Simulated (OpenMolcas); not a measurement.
Pd2+ (d8) in a complex was computed by CASSCF with the d shell active (OpenMolcas, ANO-RCC-VTZP on the metal). Its lowest spin-free states, and all those of the highest spin:

```json
{"2S+1": "1", "Degeneracy": "1", "E (cm-1)": "0.0"}
{"2S+1": "3", "Degeneracy": "1", "E (cm-1)": "25139"}
{"2S+1": "3", "Degeneracy": "2", "E (cm-1)": "29092"}
{"2S+1": "3", "Degeneracy": "1", "E (cm-1)": "33936"}
{"2S+1": "1", "Degeneracy": "1", "E (cm-1)": "34458"}
{"2S+1": "1", "Degeneracy": "2", "E (cm-1)": "38156"}
{"2S+1": "1", "Degeneracy": "1", "E (cm-1)": "39012"}
{"2S+1": "3", "Degeneracy": "1", "E (cm-1)": "67213"}
{"2S+1": "3", "Degeneracy": "2", "E (cm-1)": "69049"}
{"2S+1": "3", "Degeneracy": "1", "E (cm-1)": "73728"}
{"2S+1": "1", "Degeneracy": "1", "E (cm-1)": "76631"}
{"2S+1": "3", "Degeneracy": "2", "E (cm-1)": "78893"}
```

**Question.** Is the site octahedral, tetrahedral or cube-like, axial, or of lower symmetry?

**Answer.** The states with 2S+1 = 3 have orbital degeneracies 1, 2, 1, 1, 2, 1, 2. There are pairs but no triples, so the site is axial: not cubic, but with a proper or improper axis of order three or more. The run had Pd2+ with 4 ligands (cyanide (C-bound)) in square-planar coordination (D4h) at 2.02 Å. A charge of +0.5 e stands 2.8 Å behind each ligand. Ligand basis ANO-RCC-VDZP.

Without dynamic correlation the repulsion within the d shell is too large (B by tens of per cent), so at a given field states of lower spin stand too high. The least metal-like active orbital is 72 % on the metal (Löwdin) and no ligand orbital is active, so the numbers are rough. With metal d orbitals alone the field can be off either way by tens of per cent. Ligand-to-metal charge-transfer states are missing. With cyanide B can be far above the real value. With no ligand orbital active B as a rule stays too high, so bands that hang on it stand too high and its fall with covalency is understated. No π* orbital is active, which lowers the field, and the bond length is a model value, so 10Dq can be off either way by tens of per cent, and charge-transfer states below the high d-d states are missing. No measured value stands beside these numbers; the geometry is a model, was not optimised and need not be the one that this ion takes.

The OpenMolcas run behind this (9 atoms in its input) took 35 s of wall time on one thread of Arm Neoverse V2. Launch command: `OMP_NUM_THREADS=1 MOLCAS_MEM=2457 MOLCAS_PROJECT=a pymolcas a.inp > a.log`. The host was shared with other jobs.
